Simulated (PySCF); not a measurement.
# Po⁷⁵⁺ (polonium, charge +75) across methods

[He] 2s2 2p5, 2P determinant. Computed with PySCF 2.14 in an even-tempered Gaussian basis (18 s from 57 bohr⁻², ratio 2.2; 13 p from 74 bohr⁻², ratio 2.2; 5 d from 290 bohr⁻², ratio 2.4; 5 f from 430 bohr⁻², ratio 2.4; 4 g from 650 bohr⁻², ratio 2.4), with the spin-free X2C one-electron Hamiltonian (Gaussian nucleus).

```csv
method,E (hartree),mean ε 2s β (eV),mean ε 2p α (eV),mean ε 2p β (eV),Σ⟨r²⟩ (bohr²),⟨S²⟩
TPSS,-13907.86,-23944.0,-21670.9,-21639.7,0.03039,0.750
UHF,-13905.66996,-24148.5,-21867.7,-21827.1,0.03038,0.750
PBE0,-13907.01,-23988.1,-21716.5,-21681.6,0.03039,0.750
r2SCAN,-13907.55,-23959.7,-21690.4,-21655.5,0.03038,0.750
PBE,-13907.34,-23934.0,-21665.6,-21632.6,0.03040,0.750
r2SCANh,-13907.40,-23978.7,-21708.2,-21672.8,0.03038,0.750
```

**Question.** Estimate the same row for LDA.

**Answer.** E (hartree) = -13894.58; mean ε 2s β (eV) = -23916.6; mean ε 2p α (eV) = -21657.9; mean ε 2p β (eV) = -21621.6; Σ⟨r²⟩ (bohr²) = 0.03042; ⟨S²⟩ = 0.750.

Spin-orbit coupling, absent here, splits the open shell strongly.
